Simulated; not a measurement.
Results of a calculation; reference values are marked as such.
All-electron atom: At3+ in [Hg] 6p2.

Code: a radial shooting solver on a logarithmic mesh with Libxc functionals. Model: scalar-relativistic Kohn-Sham, PBE, spin-unpolarised, spherical densities, point nucleus.

Energy parts (hartree):
| part | energy |
|---|---|
| total | -22865.8383 |
| kinetic | 26142.2210 |
| electron-nucleus | -57223.6465 |
| Hartree | 8625.7760 |
| exchange-correlation | -410.1889 |

Orbitals (lengths in bohr, moments of r in powers of bohr):
orbital,occ.,eigenvalue (hartree),<r^2>
1s,2,-3527.037,0.0003248
2s,2,-640.3231,0.004905
2p,6,-544.5531,0.004237
3s,2,-157.0779,0.03148
3p,6,-129.9180,0.03294
3d,10,-103.5401,0.02731
4s,2,-37.85195,0.1488
4p,6,-28.96058,0.1713
4d,10,-19.07729,0.1903
4f,14,-8.26542,0.2070
5s,2,-7.96670,0.6951
5p,6,-5.40363,0.8993
5d,10,-2.55826,1.418
5f,0,-0.48725,9.498
6s,2,-1.73769,3.806
6p,2,-1.18711,5.699
7s,0,-0.64652,17.17

The highest occupied level is 6p at -32.303 eV. For comparison, the ionisation energy in NIST's Atomic Spectra Database is 39.650 eV (semi-empirical). In exact Kohn-Sham theory the highest level is minus the ionisation energy, but local and semilocal functionals leave it too shallow, through self-interaction and a potential that decays too fast; potentials with the right tail come closer. The density falls to 0.001 e/bohr^3 at r = 3.77 bohr.

Beside tabulated values, note that spin-unpolarised runs miss the spin-polarisation part of the exchange energy of open shells, and scalar-relativistic runs lack spin-orbit coupling.

The calculation behind this took 0.23 s of wall time on one thread (processor not recorded).
